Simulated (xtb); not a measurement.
Intended: Cl (SMILES [Cl-]), charge -1, singlet, atoms displaced at random by about 0.06 Å a coordinate, xtb 6.7.1 with GFN2-xTB.

Input for xtb:
```
$ xtb mol.xyz --gfn 2 --chrg -1 --uhf 0 --opt --iterations 3 --json

# file mol.xyz
1

Cl    -0.00818537     0.07072492     0.06129080
```

What the program printed (banner, timings and long lists left out):

```
          :  PC potential                    false          :
          :  electronic temp.          300.0000000     K    :
          :  accuracy                    1.0000000          :
          :  -> integral cutoff          0.2500000E+02      :
          :  -> integral neglect         0.1000000E-07      :
          :  -> SCF convergence          0.1000000E-05 Eh   :
          :  -> wf. convergence          0.1000000E-03 e    :
          :  Broyden damping             0.4000000          :
          :  net charge                         -1          :
          :  unpaired electrons                  0          :
          ...................................................

 iter      E             dE          RMSdq      gap      omega  full diag
   1     -4.7851340 -0.478513E+01  0.404E+00   13.48      13.5  T
   2     -4.7851340  0.888178E-15  0.323E+00   13.65      13.6  T
   3     -4.7851340 -0.888178E-15  0.249E+00   13.82      13.8  T

   *** convergence criteria cannot be satisfied within 3 iterations ***

         #    Occupation            Energy/Eh            Energy/eV
      -------------------------------------------------------------
         1        2.0000           -0.7810085             -21.2523
         2        2.0000           -0.1549257              -4.2157
         3        2.0000           -0.1549257              -4.2157
         4        2.0000           -0.1549257              -4.2157 (HOMO)
         5                          0.3528956               9.6028 (LUMO)
         6                          0.3528956               9.6028
         7                          0.3528956               9.6028
         8                          0.3528956               9.6028
ERROR STOP

Error termination. Backtrace:
         9                          0.3528956               9.6028
      -------------------------------------------------------------
                  HL-Gap            0.5078213 Eh           13.8185 eV
             Fermi-level            0.0989849 Eh            2.6935 eV

########################################################################
[ERROR] Program stopped due to fatal error
-3- Single point calculation terminated
-2- xtb_calculator_singlepoint: Electronic structure method terminated
-1- scf: Self consistent charge iterator did not converge
########################################################################

abnormal termination of xtb
```

Diagnose this run.

--iterations 3 is too few SCF cycles. The run doesn't converge: `-1- scf: Self consistent charge iterator did not converge`. Mend: leave the default.
```diff
-$ xtb mol.xyz --gfn 2 --chrg -1 --uhf 0 --opt --iterations 3 --json
+$ xtb mol.xyz --gfn 2 --chrg -1 --uhf 0 --opt --json
```
The mended run converges to -4.78513 Eh.
